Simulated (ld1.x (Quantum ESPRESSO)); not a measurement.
## Logarithmic derivatives: Mg (Z = 12), PAW

ld1.x (Quantum ESPRESSO) 7.5 input, shortened:

```
&input
   title='Mg', zed=12., rel=2, dft='PBE', iswitch=3,
   config='[Ne] 3s1 3p1 3d-2', rel_dist='average'
 /
 &inputp
   pseudotype=3, lpaw=.true., tm=.true., lloc=-1, rcloc=2.00,
   nlcc=.true., new_core_ps=.true., rcore=1.30,
   which_augfun='PSQ', rmatch_augfun_nc=.true.
 /
6
3S  1  0   1.00   0.00  2.00  2.65  0.0
3S  1  0   0.00  -0.10  2.00  2.65  0.0
3P  2  1   1.00   0.00  3.35  3.65  0.0
3P  2  1   0.00   0.50  3.35  3.65  0.0
3D  3  2  -2.00   0.15  1.95  2.65  0.0
3D  3  2  -2.00   2.25  1.95  2.65  0.0
 &test
   configts(1)='3s1 3p1'
 /
```

Open shells are filled in proportion to 2j + 1 (rel_dist='average').

The phase is arctan(r·u′/u) with u = r·R(r), unwrapped; energies in Ry, scanned from -2 to 5 Ry. A pole is an energy at which the radial function vanishes at the test radius. The pseudo phase is shifted by a multiple of π to meet the all-electron one at the reference energy, and phase errors are pseudo minus all-electron; the curves can meet again beyond the range given. Levels narrower than the energy grid can be missing from the lists of poles.

| channel | radius (bohr) | reference energy (Ry) | poles, all-electron | poles, pseudo | unbroken range about the reference energy with phases within 0.05 rad | phase error 1 Ry above the reference energy (rad) |
| --- | --- | --- | --- | --- | --- | --- |
| s | 3.94 | -0.42 | -0.09, 2.71 | -0.09, 2.60, 3.93 | below 3.1 | -0.000 |
| p1/2 | 3.94 | -0.15 | 0.41, 3.19 | 0.41, 2.96 | below 1.4 | -0.000 |
| p3/2 | 3.94 | -0.15 | 0.42, 3.20 | 0.42, 2.96 | below 1.4 | -0.000 |
| d3/2 | 3.94 | 0.15 | 1.04, 3.52 | 1.04, 3.49 | below 4.3 | -0.000 |
| d5/2 | 3.94 | 0.15 | 1.04, 3.52 | 1.04, 3.49 | below 4.3 | -0.000 |

The ghost test of this file was not conclusive.

Phases in the p1/2 channel:

```json
{"E (Ry)": "-2.00", "all-electron": "1.376", "pseudo": "1.375"}
{"E (Ry)": "-1.76", "all-electron": "1.360", "pseudo": "1.360"}
{"E (Ry)": "-1.52", "all-electron": "1.340", "pseudo": "1.339"}
{"E (Ry)": "-1.28", "all-electron": "1.312", "pseudo": "1.312"}
{"E (Ry)": "-1.04", "all-electron": "1.271", "pseudo": "1.271"}
{"E (Ry)": "-0.80", "all-electron": "1.204", "pseudo": "1.204"}
{"E (Ry)": "-0.56", "all-electron": "1.065", "pseudo": "1.065"}
{"E (Ry)": "-0.32", "all-electron": "0.617", "pseudo": "0.617"}
{"E (Ry)": "-0.08", "all-electron": "-0.828", "pseudo": "-0.828"}
{"E (Ry)": "0.16", "all-electron": "-1.391", "pseudo": "-1.391"}
{"E (Ry)": "0.40", "all-electron": "-1.564", "pseudo": "-1.564"}
{"E (Ry)": "0.64", "all-electron": "-1.664", "pseudo": "-1.664"}
{"E (Ry)": "0.88", "all-electron": "-1.755", "pseudo": "-1.756"}
{"E (Ry)": "1.12", "all-electron": "-1.880", "pseudo": "-1.884"}
{"E (Ry)": "1.36", "all-electron": "-2.144", "pseudo": "-2.169"}
{"E (Ry)": "1.60", "all-electron": "-3.047", "pseudo": "-3.208"}
{"E (Ry)": "1.84", "all-electron": "-4.114", "pseudo": "-4.202"}
{"E (Ry)": "2.08", "all-electron": "-4.423", "pseudo": "-4.469"}
{"E (Ry)": "2.32", "all-electron": "-4.546", "pseudo": "-4.579"}
{"E (Ry)": "2.56", "all-electron": "-4.614", "pseudo": "-4.643"}
{"E (Ry)": "2.80", "all-electron": "-4.659", "pseudo": "-4.688"}
{"E (Ry)": "3.04", "all-electron": "-4.694", "pseudo": "-4.724"}
{"E (Ry)": "3.28", "all-electron": "-4.723", "pseudo": "-4.757"}
{"E (Ry)": "3.52", "all-electron": "-4.750", "pseudo": "-4.791"}
{"E (Ry)": "3.76", "all-electron": "-4.779", "pseudo": "-4.830"}
{"E (Ry)": "4.00", "all-electron": "-4.811", "pseudo": "-4.883"}
{"E (Ry)": "4.24", "all-electron": "-4.853", "pseudo": "-4.965"}
{"E (Ry)": "4.48", "all-electron": "-4.916", "pseudo": "-5.130"}
{"E (Ry)": "4.72", "all-electron": "-5.031", "pseudo": "-5.622"}
{"E (Ry)": "4.96", "all-electron": "-5.339", "pseudo": "-6.866"}
```

Timing: the run behind this took 3.4 s of wall time on one thread (processor not recorded).
